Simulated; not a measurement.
`N#C[O][InH][F]` + HCl → `[F][InH][Cl]` + `N#CO` at 298.15 K and 1 bar (ligand exchange at the In–O bond).

Isolated molecules relaxed with PBE0-D4/def2-TZVP; ΔE leaves out vibrations. CCSD(T)/CBS adds triple-zeta CCSD(T) − MP2 to the extrapolated MP2 energy (def2 sets, frozen cores). This one scheme is used for every species. def2 core potentials past Kr. For In outer-core shells are correlated without core-valence functions, which leaves a few kJ/mol of doubt a bond. One conformer a species, not always the lowest.

| species | CCSD(T)/CBS energy (Eh) | H − E (kJ/mol) | S (J/(mol·K)) |
| --- | --- | --- | --- |
| `N#C[O][InH][F]` | -458.13560 | 72.4 | 352.2 |
| HCl | -460.38127 | 26.6 | 186.8 |
| `[F][InH][Cl]` | -750.05448 | 37.6 | 308.4 |
| `N#CO` | -168.48100 | 68.5 | 241.1 |

H − E and S are ideal-gas, rigid-rotor, harmonic terms from PBE0-D4/def2-TZVP, for one conformer and one mirror image of each species. 1 Eh = 2625.50 kJ/mol, R = 8.31446 J/(mol·K).

**Question.** By hand: ΔE, ΔH, ΔS and ΔG.

**Answer.** ΔE = (-750.05448) + (-168.48100) − (-458.13560) − (-460.38127) = -0.01861 Eh = -48.9 kJ/mol. Δ(H − E) = 37.6 + 68.5 − 72.4 − 26.6 = 7.1, so ΔH = -41.8 kJ/mol. ΔS = 308.4 + 241.1 − 352.2 − 186.8 = 10.5 J/(mol·K). ΔG = -41.8 − 298.15 × (10.5)/1000 = -44.9 kJ/mol.

**Question.** By hand: the equilibrium constant, and the temperature at which ΔG would vanish if ΔH and ΔS stayed fixed.

**Answer.** log₁₀ K = −ΔG/(RT ln 10) = 7.9. ΔH and −TΔS have one sign here, so there is no such temperature.

The number of gas molecules stays the same, so ΔS is small and ΔH decides. A doubt of 5 kJ/mol in ΔE shifts log₁₀ K by 0.9 here. Other conformers and mirror images would add mixing entropy, several J/(mol·K) or more a flexible species. Modes under 60 cm⁻¹, often nearly free rotors, make the harmonic entropy too high. These are equilibria of isolated gas molecules and say nothing of rates. Largest T1 diagnostic: 0.017 (customary marks: 0.02 for closed shells, 0.045 for open ones).

ΔS is within the doubt of such terms, so its sign, and with it that verdict, could turn.

Wall-clock times of runs on species here (2 to 6 atoms): PBE0-D4/def2-TZVP relaxation (4 runs), 0.65 to 42 s each; PBE0-D4/def2-TZVP vibrational analysis (4 runs), 1.5 s to 2.2 min each. They ran on 2 threads of AMD EPYC 7R13 or Arm Neoverse V1 (where recorded). Some hosts were shared, so the times are rough. The program was a development build.
